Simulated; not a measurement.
Species: [Zn(N(CH3)2)2] (charge 0, multiplicity 1).

### Question
Give a relaxed geometry from r2SCAN-D4/def2-SVP run with an electronic-structure code.

### Answer
Several could match; the one computed here: the end point of this relaxation, one of several conformers.
Cartesian coordinates (Å) in one orientation:
```xyz
19

Zn     0.014    -0.170    -0.184
N     -1.302    -1.085     0.634
C     -1.278    -1.416     2.036
C     -2.424    -1.664    -0.058
H     -2.194    -1.068     2.564
H     -1.214    -2.514     2.217
H     -0.417    -0.954     2.545
H     -2.432    -2.777    -0.008
H     -3.397    -1.327     0.365
H     -2.425    -1.389    -1.126
N      1.328     0.786    -0.955
C      1.257     2.212    -1.147
C      2.501     0.200    -1.550
H      2.134     2.738    -0.707
H      1.229     2.500    -2.223
H      0.356     2.638    -0.674
H      2.552     0.363    -2.651
H      3.440     0.625    -1.131
H      2.537    -0.889    -1.382
```
